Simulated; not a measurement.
Results at the PBE0-D4/def2-TZVP geometry: HOMO–LUMO gap (B3LYP/def2-TZVPP) 5.14 eV; HOMO energy (B3LYP/def2-TZVPP) -7.26 eV; HOMO–LUMO gap (PBE/def2-TZVPP) 3.32 eV.

**Question.** Which molecule gave them?
A. `C1CCSC1`
B. `[B]Cl`
C. `F/C=C\F`
D. `CCOC(=O)C(C)CC`

**Answer.** B. The others give `CCOC(=O)C(C)CC`: 7.61, -7.41, 5.35; `C1CCSC1`: 6.57, -5.87, 4.91; `F/C=C\F`: 7.49, -7.38, 5.62.

B3LYP here is the variant with VWN-RPA as its local correlation; programs differ in this.

Wall-clock times of runs on species here: PBE0-D4/def2-TZVP vibrational analysis (3 runs), 3.4 s to 3.5 min each. They ran on 2 to 4 threads of various AMD EPYC and Arm Neoverse processors. Shared hosts; development build.
